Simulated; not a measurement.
The numbers below are computed, except where a source is named.
How relativity changes the ionisation of the astatine ion At+ ([Hg] 6p4) to At2+ ([Hg] 6p3). Spin-unpolarised spherical Kohn-Sham, PBE, point nucleus unless stated (finite: rms radius 5.5391 fm), a radial shooting solver on a logarithmic mesh with Libxc functionals. A level marked "c x" has the speed of light scaled by that factor and shares open shells by 2j + 1; other Dirac levels either fill j = l - 1/2 first or share by 2j + 1.

level	E(At+) (hartree)	E(At2+) (hartree)	IE (eV)	HOMO	<r> HOMO (bohr)
non-rel.	-21270.2698	-21269.5867	18.590	6p	2.536
scalar-rel.	-22867.5409	-22866.8535	18.703	6p	2.476
scalar-rel., finite nucleus	-22859.5518	-22858.8643	18.706	6p	2.476
Dirac, 2j+1 shares	-22927.2452	-22926.5493	18.935	6p3/2	2.567
Dirac, low j first	-22927.3269	-22926.6871	17.411	6p3/2	2.581
Dirac, 2j+1 shares, finite nucleus	-22919.1382	-22918.4423	18.938	6p3/2	2.566
Dirac, c x 0.75	-25045.7084	-25044.9802	19.813	6p3/2	2.628
Dirac, c x 10	-21283.7170	-21283.0337	18.592	6p3/2	2.536
Dirac, c x 100	-21270.4041	-21269.7209	18.590	6p3/2	2.536

NIST Atomic Spectra Database: 17.88 eV (semi-empirical). The relativistic part of the total energy of At+ is -1649 hartree (Dirac, 2j+1 shares, finite nucleus), 7.8 % of the non-relativistic value. Spin polarisation and multiplet splitting of open shells are left out at every level.

Beside tabulated values, note that relativity, absent from the non-relativistic runs, is large for the heavy elements, and spin-unpolarised runs miss the spin-polarisation part of the exchange energy of open shells, and scalar-relativistic runs lack spin-orbit coupling.

Time and hardware: 18 timed runs behind this took 0.17 to 0.26 s of wall time each (median 0.24 s), on one thread (processor not recorded).
